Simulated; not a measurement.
All-electron atom: neutral astatine in [Hg] 6p5. Method: scalar-relativistic Kohn-Sham, r2SCAN, spin-polarised, spherical densities, finite nucleus; open shells are filled with parallel spins first (spin-orbit coupling, left out, can overturn this in heavy ions); meta-GGA in the generalised Kohn-Sham scheme; Fermi nuclear charge, rms radius 5.5391 fm; hard spherical wall at 3.5 bohr; computed with a radial shooting solver on a logarithmic mesh with Libxc functionals.

Normalised radial functions P(r) = r R(r), r in bohr:

| r | 5d up |
|---|---|
| 0.001174 | 0.0000 |
| 0.001345 | 0.0000 |
| 0.001554 | 0.0000 |
| 0.00178 | 0.0001 |
| 0.002039 | 0.0001 |
| 0.002336 | 0.0001 |
| 0.002698 | 0.0002 |
| 0.003091 | 0.0003 |
| 0.003541 | 0.0004 |
| 0.004057 | 0.0006 |
| 0.004686 | 0.0009 |
| 0.005368 | 0.0013 |
| 0.00615 | 0.0018 |
| 0.007046 | 0.0026 |
| 0.008138 | 0.0038 |
| 0.009323 | 0.0054 |
| 0.01068 | 0.0076 |
| 0.01224 | 0.0107 |
| 0.01402 | 0.0150 |
| 0.01619 | 0.0214 |
| 0.01855 | 0.0296 |
| 0.02125 | 0.0406 |
| 0.02435 | 0.0552 |
| 0.02812 | 0.0753 |
| 0.03222 | 0.0997 |
| 0.03691 | 0.1299 |
| 0.04229 | 0.1660 |
| 0.04884 | 0.2103 |
| 0.05595 | 0.2560 |
| 0.0641 | 0.3022 |
| 0.07344 | 0.3438 |
| 0.08482 | 0.3747 |
| 0.09718 | 0.3824 |
| 0.1113 | 0.3595 |
| 0.1276 | 0.2977 |
| 0.1473 | 0.1855 |
| 0.1688 | 0.0387 |
| 0.1934 | -0.1346 |
| 0.2215 | -0.3112 |
| 0.2538 | -0.4602 |
| 0.2931 | -0.5501 |
| 0.3358 | -0.5415 |
| 0.3847 | -0.4282 |
| 0.4408 | -0.2168 |
| 0.509 | 0.0840 |
| 0.5832 | 0.3972 |
| 0.6682 | 0.6887 |
| 0.7655 | 0.9131 |
| 0.8841 | 1.0451 |
| 1.013 | 1.0620 |
| 1.16 | 0.9875 |
| 1.329 | 0.8495 |
| 1.535 | 0.6709 |
| 1.759 | 0.5022 |
| 2.015 | 0.3520 |
| 2.309 | 0.2286 |
| 2.666 | 0.1287 |
| 3.055 | 0.0584 |
| 3.5 | 0.0000 |

5d up: eigenvalue -29.258 eV, 2 radial nodes at r = 0.174, 0.490 bohr, <r> = 1.14 bohr, 90 % of the charge inside 1.71 bohr.

Cost: the run behind this took 0.2 s on one thread (processor not recorded).
